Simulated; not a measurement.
The numbers below are computed, except where a source is named.
Problem. The mean radii <r> (bohr) of the occupied orbitals of an atom or ion are listed with their occupations. Level of theory: non-relativistic Kohn-Sham, LB94 model potential, spin-polarised, spherical densities, point nucleus (a radial shooting solver on a logarithmic mesh with Libxc functionals).

| orbital | occ. | <r> |
|---|---|---|
| 1s up | 1 | 0.01718 |
| 1s down | 1 | 0.01718 |
| 2s up | 1 | 0.07200 |
| 2s down | 1 | 0.07200 |
| 2p up | 3 | 0.06073 |
| 2p down | 3 | 0.06073 |
| 3s up | 1 | 0.1799 |
| 3s down | 1 | 0.1799 |
| 3p up | 3 | 0.1708 |
| 3p down | 3 | 0.1708 |
| 3d up | 5 | 0.1482 |
| 3d down | 5 | 0.1482 |
| 4s up | 1 | 0.3883 |
| 4s down | 1 | 0.3883 |
| 4p up | 3 | 0.3887 |
| 4p down | 3 | 0.3887 |
| 4d up | 5 | 0.3871 |
| 4d down | 5 | 0.3871 |
| 4f up | 7 | 0.3792 |
| 4f down | 7 | 0.3792 |
| 5s up | 1 | 0.8174 |
| 5s down | 1 | 0.8184 |
| 5p up | 3 | 0.8582 |
| 5p down | 3 | 0.8597 |
| 5d down | 5 | 0.9746 |
| 5d up | 5 | 0.9716 |
| 6s down | 1 | 1.712 |
| 6s up | 1 | 1.728 |
| 6p up | 2 | 1.886 |

Name the element and its charge. Open shells, if any, are filled with parallel spins first.

Solution. Z = 88, radium, charge +6: Ra6+ in [Hg] 6p2. The 1s radius gives Z: for a bare nucleus <r> = 1.5/Z, 0.01705 bohr for Z = 88, and screening makes it slightly larger (0.01718 here). The occupations add up to 82, and the charge is Z minus that.

Time and hardware: the calculation behind this took 0.46 s of wall time on one thread (processor not recorded).
